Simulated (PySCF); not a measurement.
Here is a job for PySCF.
```python
from pyscf import gto, scf, dft

mol = gto.M(
    atom='''
Se    0.001759    0.000731    0.275805
F     0.733330    1.013486   -0.796471
F     1.483986   -1.077010    0.261507
F    -0.743397   -1.017666   -0.781672
F    -1.480565    1.078430    0.274707
''',
    basis='sto-3g',
    charge=2,
    spin=2,
    verbose=3,
)

mf = dft.UKS(mol)
mf.xc = 'm062x'
mf.kernel()
mf.analyze()
```

Task: What does this run give for the total energy, HOMO energy?

Result: 
```json
{
  "total_energy": "-2767.2636 Eh",
  "HOMO energy": "-23.25 eV"
}
```

These values belong to the state on which the SCF converged, which isn't shown to be the lowest.

Task: Roughly what does it cost on one core?

Result: very roughly 15 core-seconds.
